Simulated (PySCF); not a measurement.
Two species compared at the same levels of theory.

First species: C₅H₁₂Si.
Structure used (PBE0-D3(BJ)/def2-SVP), in Å, numbered top down from 1:
```xyz
18
C5H12Si angstrom
C     -1.558   -1.243    0.264
C     -0.852    0.047   -0.151
C     -1.702    1.272    0.160
C      0.518    0.146    0.498
C      1.644   -0.767   -0.008
Si     1.950    1.050   -0.289
H     -2.521   -1.360   -0.257
H     -1.761   -1.242    1.348
H     -0.941   -2.126    0.040
H     -0.702    0.008   -1.247
H     -2.692    1.208   -0.319
H     -1.865    1.367    1.247
H     -1.211    2.194   -0.186
H      0.465    0.217    1.594
H      2.227   -1.314    0.740
H      1.404   -1.383   -0.883
H      1.783    1.585   -1.664
H      2.935    1.772    0.556
```

Second species: C3H6F2GeSi.
InChI=1S/C3H6F2GeSi/c4-3(5)7-2-1-6/h3H,7H2,6H3

Levels: CAM-B3LYP/def2-SVPD for dipole moment, HOMO energy, LUMO energy, HOMO–LUMO gap, static isotropic polarisability and electronic spatial extent ⟨r²⟩ about the centre of nuclear charge; TDDFT CAM-B3LYP/def2-SVPD for lowest singlet excitation; PBE0-D3(BJ)/def2-SVP for rotational constant A and rotational constant C. Geometries: PBE0-D3(BJ)/def2-SVP. Each structure is a single optimised conformer of the isolated species, non-relativistic unless stated. Electronic properties by PySCF.

The conformers computed, where there is a choice (atom-mapped SMILES and torsion angles):
- `[CH3:1][CH:2]([CH3:3])[C@H:4]1[CH2:5][SiH2:6]1`: C1–C2–C4–C5 73°
- `[F:1][CH:2]([F:3])[SiH2:4][C:5]#[C:6][GeH3:7]`: F1–C2–Si4–C5 -65°

Values for the first species:

- Dipole moment: 0.05 D
- HOMO energy: -7.95 eV
- LUMO energy: 1.15 eV
- HOMO–LUMO gap: 9.10 eV
- Lowest singlet excitation: 6.28 eV
- Static isotropic polarisability: 88.9 au
- Electronic spatial extent ⟨r²⟩ about the centre of nuclear charge: 903 bohr²
- Rotational constant A: 4.831 GHz
- Rotational constant C: 1.452 GHz

Task: Estimate the same properties for the second species, and the change in each.

Result: 
```
                                                         property      first      second  second less first
                                                    dipole moment     0.05 D      2.62 D            +2.57 D
                                                      HOMO energy   -7.95 eV    -9.56 eV           -1.61 eV
                                                      LUMO energy    1.15 eV     0.25 eV           -0.90 eV
                                                    HOMO–LUMO gap    9.10 eV     9.81 eV           +0.71 eV
                                        lowest singlet excitation    6.28 eV     5.56 eV           -0.72 eV
                                  static isotropic polarisability    88.9 au     96.5 au            +7.6 au
electronic spatial extent ⟨r²⟩ about the centre of nuclear charge  903 bohr²  2720 bohr²        +1817 bohr²
                                            rotational constant A  4.831 GHz   4.418 GHz         -0.413 GHz
                                            rotational constant C  1.452 GHz   0.344 GHz         -1.108 GHz
```

On the first: In wavenumbers S1 is 50700 cm⁻¹ (1 eV = 8065.54 cm⁻¹). No computed singlet falls in the visible range (750 to 380 nm, 1.65 to 3.26 eV); S1 lies 3.02 eV above its blue end.

On the second: The principal polarisabilities are 77.0, 81.0 and 131.6 au; their mean is the isotropic value. The 6 singlets span 5.56 to 7.61 eV, and their oscillator strengths add up to 0.72. Relativistic effects, spin–orbit coupling among them, are left out although an element past zinc is present.

Wall-clock times with 13 to 18 atoms in the input: TDDFT CAM-B3LYP/def2-SVPD (2 runs), 2.3 to 2.8 min each; PBE0-D3(BJ)/def2-SVP geometry optimisation (2 runs), 83 s to 4.1 min each. They ran on one thread of Intel Xeon at 2.7 GHz (where recorded). Each time covers all that its run computed. Some hosts were shared, so the times are rough.
